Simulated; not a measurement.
A set of 12 reactions (substitution), with CCSD(T)/CBS values in kJ/mol:

```
                                                                                                  reaction     ΔE
   `CC(C)(C)[NH][In]([Cl])[Cl]` + `[OH][Ga]([F])[Cl]` → `CC(C)(C)[O][Ga]([F])[Cl]` + `[NH2][In]([Cl])[Cl]`    7.0
                   `CC(C)(C)[NH][In]([Cl])[Cl]` + `F[SiH](F)S` → `CS[SiH](F)F` + `CC(C)[NH][In]([Cl])[Cl]`   25.5
                                                `C[CH](C)[Zn][OH]` + `N=CCO` → `COCC=N` + `C[CH2][Zn][OH]`   52.7
                                                           `[SiH3]CBC=S` + `OC=S` → `S=COC=S` + `BC[SiH3]`   63.4
                                     `C#C[O][In]([CH3])[F]` + `C[SeH]` → `C#C[Se]C` + `[CH3][In]([OH])[F]`  -43.5
                                                    `C=C(O)[CH2][GaH2]` + HCl → `C=C(O)Cl` + `[CH3][GaH2]`   53.1
                             `CC(C)(C)[NH][In]([Cl])[Cl]` + `OCCCF` → `COCCCF` + `CC(C)[NH][In]([Cl])[Cl]`   53.6
                                                            `C=C(O)[SiH2]P` + HCl → `C=C(O)Cl` + `[SiH3]P`   59.5
                                                             `C=C(C)O[SiH3]` + H–F → `C=C(F)O[SiH3]` + CH₄   24.6
`[CH3][Ti-]1([OH])([OH])[O]C=CC=[O+]1` + `OB(O)Cl` → `O[B-]1(Cl)OC=CC=[O+]1` + `[CH3][Ti]([OH])([OH])[OH]`   52.0
                                                `N=[C]([SiH3])[InH2]` + H₂Se → `N=[C]([SeH])[InH2]` + SiH₄   -1.0
                                                             `[SiH3]CBC=S` + `OCS` → `S=COCS` + `BC[SiH3]`   30.7
```

Calculated with an electronic-structure code (gas phase, PBE0-D4/def2-TZVP geometries, no zero-point term in ΔE). CCSD(T)/CBS adds triple-zeta CCSD(T) − MP2 to the extrapolated MP2 energy (def2 sets, frozen cores). This one scheme is used for every species. DFT in def2-TZVPP. B3LYP here is the variant with VWN-RPA as its local correlation; programs differ in this. def2 core potentials past Kr. For Ga, In, Se, Ti outer-core shells are correlated without core-valence functions, which leaves a few kJ/mol of doubt a bond. Scalar relativity is left out up to krypton. One conformer a species, not always the lowest. Close contacts that the SMILES don't draw, and that count in the energies: Ga···O 2.39 Å in `C=C(O)[CH2][GaH2]`.

Q: Give the mean, mean absolute and largest difference (level minus CCSD(T)/CBS, kJ/mol) for: r2SCAN-D4, B3LYP-D4, ωB97X-V, ωB97M-V, B2PLYP, PBE, r2SCAN, PBE0, MP2/def2-TZVPP, CCSD(T)/def2-TZVPP, HF/def2-QZVPP, SCS-MP2/def2-QZVPP, HF/CBS(def2), MP2/CBS(def2). (Estimate.)

A: Computed: 
| level | mean | mean absolute | largest |
| --- | --- | --- | --- |
| r2SCAN-D4 | -5.8 | 8.7 | -23.3 |
| B3LYP-D4 | -5.9 | 8.9 | -17.5 |
| ωB97X-V | -6.7 | 9.2 | -19.2 |
| ωB97M-V | -4.2 | 6.3 | -17.2 |
| B2PLYP | -7.0 | 8.6 | -17.5 |
| PBE | -8.7 | 11.5 | -23.6 |
| r2SCAN | -6.7 | 9.5 | -25.0 |
| PBE0 | -6.5 | 9.7 | 18.3 |
| MP2/def2-TZVPP | -1.1 | 4.8 | -9.2 |
| CCSD(T)/def2-TZVPP | -1.4 | 3.1 | -6.4 |
| HF/def2-QZVPP | -8.8 | 15.7 | 29.7 |
| SCS-MP2/def2-QZVPP | -3.0 | 3.3 | -8.2 |
| HF/CBS(def2) | -8.8 | 15.7 | 29.8 |
| MP2/CBS(def2) | 0.3 | 4.8 | -10.4 |

The largest T1 diagnostic in the set is 0.023, for `[CH3][Ti-]1([OH])([OH])[O]C=CC=[O+]1` (customary mark 0.02).

CCSD(T)/CBS is a level of theory with its own doubt, and the functionals carry their triple-zeta basis error, so these figures describe this set and don't rank the functionals.

Wall-clock times of runs on species here (2 to 18 atoms): PBE0-D4/def2-TZVPP single point (41 runs), 0.15 to 12 s each on 2 to 8 threads, plus one NVIDIA H100 GPU for 4 of the runs; B3LYP-D4/def2-TZVPP single point (41 runs), 0.25 to 14 s each on 2 to 8 threads, plus one NVIDIA H100 GPU for 4 of the runs; wB97X-V/def2-TZVPP single point (41 runs), 0.4 to 28 s each on 2 to 8 threads, plus one NVIDIA H100 GPU for 4 of the runs; wB97M-V/def2-TZVPP single point (41 runs), 0.55 to 30 s each on 2 to 8 threads, plus one NVIDIA H100 GPU for 4 of the runs; PBE0-D4/def2-TZVP relaxation (41 runs), 0.65 s to 2.5 min each on 2 to 8 threads, plus one NVIDIA H100 GPU for 4 of the runs; PBE0-D4/def2-TZVP vibrational analysis (34 runs), 1.2 s to 5.4 min each on 2 to 8 threads, plus one NVIDIA H100 GPU for one of the runs. They ran on various AMD EPYC, Arm Neoverse and Intel Xeon processors (where recorded). Some hosts and some GPUs were shared with other jobs. The program was a development build.
